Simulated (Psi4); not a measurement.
Here is a job for Psi4.
```
memory 2 GB

molecule mol {
1 1
O     0.143092    0.546734   -0.313187
O    -0.157969   -0.661355    0.392172
H     1.102529    0.769508   -0.067580
H    -0.428820   -1.330529   -0.281835
H    -0.483336    1.254110    0.085709
}

set {
  basis 6-31g**
  reference rks
}

optimize('pbe0')
print_variables()
```

Estimate the nuclear repulsion energy at the optimised geometry that PBE0/6-31G** (Psi4) returns for this input.

43.8544 Eh

Estimate the total energy at the end of the optimisation that PBE0/6-31G** returns for this input.

-151.6580 Eh
